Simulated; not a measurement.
A set of 12 reactions (isomerisation), with CCSD(T)/CBS values in kJ/mol:

| reaction | ΔE |
| --- | --- |
| `OBCCO` → `BOCCO` | 86.0 |
| `C=C(C)C(CC)CC` → `C=CCCCCCC` | 22.0 |
| `B[SiH2]/C=C/O` → `CC1B[SiH2]O1` | -101.2 |
| `C[SiH](F)[GeH3]` → `F[CH]([SiH3])[GeH3]` | 286.3 |
| `[BH3-][N+]#CC` → `B/C=N/C` | 74.6 |
| `C/C(F)=[CH]/[GeH3]` → `C[CH](C)[Ge][F]` | -141.3 |
| `[SiH3][CH2][AlH][S][SiH3]` → `[CH3][AlH][SiH2]S[SiH3]` | 56.9 |
| `OC[SiH](F)F` → `C[Si](O)(F)F` | -251.8 |
| `C=N[SiH2][AlH][SiH3]` → `[AlH2][SiH]1C[SiH2]N1` | -188.3 |
| `C1NP[SiH2]1` → `PN1C[SiH2]1` | 44.5 |
| `C#C[SiH2][Te]C` → `CC1=C[Te][SiH2]1` | -54.9 |
| `C[SiH2]C[SiH2]O` → `CC[SiH2]O[SiH3]` | -47.9 |

Program: an electronic-structure code. Geometries: PBE0-D4/def2-TZVP. ΔE: electronic, gas phase. CBS: MP2 limit from def2 TZ/QZ plus the TZ coupled-cluster correction, frozen cores. This one scheme is used for every species. Double bonds are as drawn, so ΔE can hold a change between cis and trans. Functionals use def2-TZVPP. B3LYP here is the variant with VWN-RPA as its local correlation; programs differ in this. Elements past krypton have def2 core potentials. For Ge, Te outer-core shells are correlated without core-valence functions, which leaves a few kJ/mol of doubt a bond. Scalar relativity is left out up to krypton. Each species was taken in one conformer, which may not be the lowest. Close contacts that the SMILES don't draw, and that count in the energies: H···Al 1.98 Å in `[CH3][AlH][SiH2]S[SiH3]`.

Problem. Give the mean, mean absolute and largest difference (level minus CCSD(T)/CBS, kJ/mol) for: PBE0-D4, B3LYP-D4, ωB97X-V, ωB97M-V, B2PLYP, PBE0, HF/def2-TZVPP, MP2/def2-TZVPP, SCS-MP2/def2-TZVPP, CCSD(T)/def2-TZVPP, MP2/def2-QZVPP, SCS-MP2/def2-QZVPP, HF/CBS(def2), CCSD/CBS(def2). (An estimate is asked.)

Solution. The program gave:
```json
{"level": "PBE0-D4", "mean": "1.5", "mean absolute": "9.0", "largest": "-26.5"}
{"level": "B3LYP-D4", "mean": "1.2", "mean absolute": "5.5", "largest": "20.2"}
{"level": "ωB97X-V", "mean": "-1.6", "mean absolute": "5.1", "largest": "-11.5"}
{"level": "ωB97M-V", "mean": "-0.2", "mean absolute": "3.0", "largest": "-6.4"}
{"level": "B2PLYP", "mean": "1.7", "mean absolute": "5.6", "largest": "12.8"}
{"level": "PBE0", "mean": "1.8", "mean absolute": "9.8", "largest": "-24.4"}
{"level": "HF/def2-TZVPP", "mean": "-4.4", "mean absolute": "20.8", "largest": "-51.9"}
{"level": "MP2/def2-TZVPP", "mean": "2.6", "mean absolute": "7.6", "largest": "19.5"}
{"level": "SCS-MP2/def2-TZVPP", "mean": "0.9", "mean absolute": "5.6", "largest": "11.8"}
{"level": "CCSD(T)/def2-TZVPP", "mean": "2.0", "mean absolute": "4.1", "largest": "16.2"}
{"level": "MP2/def2-QZVPP", "mean": "1.2", "mean absolute": "7.5", "largest": "-21.8"}
{"level": "SCS-MP2/def2-QZVPP", "mean": "-0.3", "mean absolute": "5.0", "largest": "9.5"}
{"level": "HF/CBS(def2)", "mean": "-5.2", "mean absolute": "21.1", "largest": "-52.9"}
{"level": "CCSD/CBS(def2)", "mean": "-1.6", "mean absolute": "3.3", "largest": "-12.9"}
```

The largest T1 diagnostic in the set is 0.014, for `C=N[SiH2][AlH][SiH3]` (customary mark 0.02).

CCSD(T)/CBS is a level of theory with its own doubt, and the functionals carry their triple-zeta basis error, so these figures describe this set and don't rank the functionals.

Wall times of runs on species here (9 to 24 atoms): PBE0-D4/def2-TZVPP single point (24 runs), 1.6 to 7.5 s each on 2 to 4 threads, plus one NVIDIA H100 GPU for 4 of the runs; B97M-V/def2-TZVPP single point (13 runs), 4.4 to 18 s each on 2 to 4 threads, plus one NVIDIA H100 GPU for 2 of the runs; wB97M-V/def2-TZVPP single point (24 runs), 3.4 to 24 s each on 2 to 4 threads, plus one NVIDIA H100 GPU for 4 of the runs; CCSD(T)/def2-QZVPP single point, 14 s on one NVIDIA H100 GPU, with 2 threads; PBE0-D4/def2-TZVP relaxation (24 runs), 15 s to 4 min each on 2 to 4 threads, plus one NVIDIA H100 GPU for 4 of the runs; PBE0-D4/def2-TZVP vibrational analysis (11 runs), 72 s to 5.4 min each on 2 to 4 threads. They ran on various AMD EPYC, Arm Neoverse and Intel Xeon processors (where recorded). Some hosts and some GPUs were shared, so the times are rough. The program was a development build.
